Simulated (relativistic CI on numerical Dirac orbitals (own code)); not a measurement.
Level scheme of Cm37+

Computed by Dirac-Coulomb-Breit CI, orbitals from a KLI potential per configuration, a model potential for QED, unscaled Slater integrals (own radial code, finite nucleus).

Configuration list (outside the closed core [Ar] 3d10): 4s²4p⁶4d¹⁰4f¹³, 4s²4p⁶4d¹⁰4f¹²5s, 4s²4p⁶4d⁹4f¹⁴, 4s²4p⁶4d¹⁰4f¹¹5s², 4s²4p⁶4d¹⁰4f¹²5p, 4s²4p⁶4d¹⁰4f¹¹5s5p, 4s²4p⁵4d¹⁰4f¹⁴, 4s²4p⁶4d¹⁰4f¹²5d, 4s²4p⁶4d¹⁰4f¹¹5p², 4s²4p⁶4d¹⁰4f¹¹5s5d, 4s²4p⁶4d⁹4f¹²5s², 4s4p⁶4d¹⁰4f¹⁴, 4s²4p⁶4d⁸4f¹⁴5s, 4s²4p⁶4d⁹4f¹³5p, 4s²4p⁶4d¹⁰4f¹²6s, 4s²4p⁶4d¹⁰4f¹²5g. Levels of other configurations are missing.

```csv
No.,Configuration,Term,J,E (eV),%,Lifetime (s)
41,4f¹²(3F)5p,⁴G°,5/2,325.181,27,1.90e-11
42,4f¹²(1I)5p,²K°,13/2,326.015,70,1.99e-11
43,4f¹²(1I)5p,²H°,11/2,326.790,62,1.87e-11
44,4f¹²(3P)5p,⁴P°,1/2,327.837,53,1.93e-11
45,4f¹²(3P)5p,⁴D°,3/2,329.368,48,1.87e-11
46,4f¹²(3H)5p,⁴I°,9/2,332.170,49,1.98e-11
47,4f¹²(3H)5p,²G°,7/2,334.316,41,1.82e-11
48,4f¹²(1D)5p,²F°,5/2,338.463,44,1.93e-11
49,4f¹²(1D)5p,²D°,3/2,339.571,39,1.84e-11
50,4f¹²(1S)5p,²P°,1/2,352.746,74,1.84e-11
51,4s²4p⁶4d⁹4f¹⁴,²D,5/2,389.686,100,3.36e-13
52,4f¹²(3H)5p,⁴I°,15/2,403.966,95,1.55e-12
53,4f¹²(3F)5p,⁴G°,11/2,405.499,47,1.53e-12
54,4f¹²(3H)5p,²G°,9/2,405.541,62,1.51e-12
55,4f¹²(3H)5p,⁴H°,13/2,407.259,67,1.48e-12
56,4f¹²(1G)5p,²G°,9/2,407.278,45,1.51e-12
57,4f¹²(3F)5p,²F°,7/2,407.737,48,1.51e-12
58,4f¹²(1G)5p,²F°,5/2,408.260,41,1.49e-12
59,4f¹²(3F)5p,⁴G°,11/2,408.822,46,1.47e-12
60,4f¹²(1D)5p,²D°,5/2,412.619,49,1.52e-12
61,4f¹²(1D)5p,²P°,3/2,413.758,42,1.51e-12
62,4f¹²(1D)5p,²F°,7/2,415.076,50,1.48e-12
63,4f¹²(1D)5p,²P°,1/2,415.957,57,1.45e-12
64,4f¹²(3H)5p,⁴G°,7/2,418.724,57,1.52e-12
65,4f¹²(3H)5p,⁴I°,13/2,419.046,69,1.55e-12
66,4f¹²(3H)5p,⁴G°,9/2,420.010,40,1.52e-12
67,4f¹²(3H)5p,⁴H°,11/2,421.477,41,1.50e-12
68,4f¹²(3H)5p,²I°,11/2,422.082,36,1.52e-12
69,4f¹²(3H)5p,⁴G°,5/2,422.121,31,1.50e-12
70,4f¹²(1G)5p,²G°,7/2,422.423,34,1.49e-12
```

Energies count from the lowest computed level; ° marks odd parity; lifetimes are radiative, by E1, M1, E2, M2 decay to levels of this space only. Percentages are summed over parent terms; the parents shown are those of the largest component, closed shells are left out there.

The mean weight of the leading LS term, summed over parents, in these 30 levels is 52 %, and that of the leading jj configuration (from the same eigenvectors) 97 %, so jj coupling describes them better and the LS labels are nominal.

At this charge energies of transitions that change n are usually good to better than 1 %, and those within a shell (Δn = 0) to a few per cent.

LS names give the leading component of a level, which can be under half, so a name can repeat, a term be missing and a line seem to break the LS rules.

The calculation behind this took 1.4 s (wall time) on one thread (processor not recorded).
